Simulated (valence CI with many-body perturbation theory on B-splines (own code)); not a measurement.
The numbers below are computed, except where a source is named.
**Cm⁵⁶⁺ in three bases**

Method: configuration interaction combined with many-body perturbation theory (CI+MBPT): four valence electrons over a frozen Dirac-Fock core [Kr], a basis of 7 s, 7 p, 8 d, 6 f, 4 g, 1 h functions for each j, with the one-electron correlation potential Σ1, the two-electron term Σ2, the three-electron term Σ3, Breit, model QED; selected CI, second order for the rest, scaled by the run's own slope (own B-spline code, finite nucleus).

No measured spectrum was set against this ion. As an estimate, large intervals hold to a few tenths of a per cent, small ones and those within an open d or f shell to about a per cent. The list stops below the first excitations out of the core. Only levels of the ground parity were solved; by the run's estimate the other parity begins above the list, which can be wrong where configurations are misplaced.

The reference run has the lowest level (4d3/2^4) J=0 and an ionisation energy of 3516.43 eV. Its largest variational space holds 17295 state functions.

Levels are named by their leading jj configuration (3d3/2^4 stands for four electrons in 3d with j = 3/2), which in mixed levels can hold well under half, so a name can repeat and another be missing. Letters in brackets count levels of one name in rising energy.

Changed runs:
A. basis 6 s, 6 p, 5 d, 5 f, 1 g
B. basis 5 s, 5 p, 4 d, 4 f

Excitation energies of the reference run in cm⁻¹, and shifts in cm⁻¹:

```tsv
Level	Reference	A	B
(4d3/2^3 4d5/2) J=1	542245	-260	-539
(4d3/2^3 4d5/2) J=4	600184	-27	+239
(4d3/2^3 4d5/2) J=2	615857	-86	+423
(4d3/2^3 4d5/2) J=3	629027	-60	+501
(4d3/2^2 4d5/2^2) J=2 [a]	1122500	-333	-454
(4d3/2^2 4d5/2^2) J=0 [a]	1124970	-307	-704
(4d3/2^2 4d5/2^2) J=4 [a]	1141480	-256	-311
(4d3/2^2 4d5/2^2) J=3 [a]	1147780	-304	-270
(4d3/2^2 4d5/2^2) J=5	1166770	-156	+110
(4d3/2^2 4d5/2^2) J=6	1183320	-56	+393
(4d3/2^2 4d5/2^2) J=1	1189510	-161	+370
(4d3/2^2 4d5/2^2) J=3 [b]	1200380	-94	+583
Ionisation energy (eV)	3516.43	-0.07	-0.15
```

Time and hardware: 3 timed runs behind this needed 32 to 51 s of wall time each, on one thread of Arm Neoverse V1. The hosts were shared with other jobs, which can slow a run.
